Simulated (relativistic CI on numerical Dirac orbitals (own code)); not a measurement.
Radial Dirac CI calculation of W IV.

Command:

```sh
python run_levels.py task.json out
```

Input:

```
atom W  Z=74  charge=3  electrons=71
nucleus A=184  rms_radius_fm=5.3658
hamiltonian dirac-coulomb  breit=on  qed=on  c_scale=1
orbitals kli  potential=per-configuration
slater_scale 1
correlation none
mixing on
grid step=0.0125 r_max=50.3
scf mixing=0.4 start=green max_iterations=150 tolerance=2e-08 node_fill=0.5
configurations
  [Xe] 4f14 5d3
end
```

Output:

```
SCF 1: [Xe] 4f14 5d3
 iter      energy (Ha)   residual   last orbital (Ha)
    1    -16096.433899   4.10e+00     -3.53848
    2    -16151.943073   9.69e-01     -1.79548
    3    -16153.508390   2.57e-01     -1.34825
    4    -16154.410673   3.23e-01     -1.34511
    5    -16154.245184   4.51e-02     -1.26296
    6    -16154.274668   8.20e-03     -1.28470
    7    -16154.293069   6.88e-03     -1.28200
    8    -16154.286084   1.88e-03     -1.27919
    9    -16154.287702   1.48e-04     -1.27951
   10    -16154.287801   1.78e-05     -1.27954
   11    -16154.287814   3.27e-06     -1.27955
   12    -16154.287811   5.42e-08     -1.27955
   13    -16154.287811   5.45e-10     -1.27955
orbital energies (Ha): 4d5/2 -9.6859  4f5/2 -2.4099  4f7/2 -2.3308  5s -4.0610  5p1/2 -3.0121  5p3/2 -2.6583  5d3/2 -1.3122  5d5/2 -1.2795
configuration averages (Ha): Dirac-Coulomb, Breit, QED
  5d3                         -16154.287811   17.120071   11.661104
levels: no., configuration, term, J, E (cm-1), weight
   1 5d3                    4F   3/2              0.0  0.92
   2 5d3                    4F   5/2           3119.5  0.97
   3 5d3                    4F   7/2           6312.8  0.95
   4 5d3                    4F   9/2           9174.4  0.83
   5 5d3                    4P   3/2          13121.5  0.58
   6 5d3                    4P   1/2          14216.7  0.81
   7 5d3                    2G   7/2          17092.8  0.93
   8 5d3                    2H   9/2          17690.4  0.54
   9 5d3                    4P   5/2          18755.3  0.94
  10 5d3                    2D   3/2          21280.7  0.50
  11 5d3                    2P   1/2          22590.9  0.81
  12 5d3                    2H   11/2         24086.2  1.00
  13 5d3                    2G   9/2          25804.3  0.52
  14 5d3                    2D   5/2          26455.3  0.93
lowest total energy -16125.605576 Ha
end: converged
```

Against the reference input this run has: node fill of the KLI weights 0.5. The reference run ends at -16125.684070 Ha with Breit and QED terms.

With so few configurations and no correlation, terms lie too far apart (by 10 to 50 % or more near neutrality), their order can be wrong, and levels of other configurations are missing.
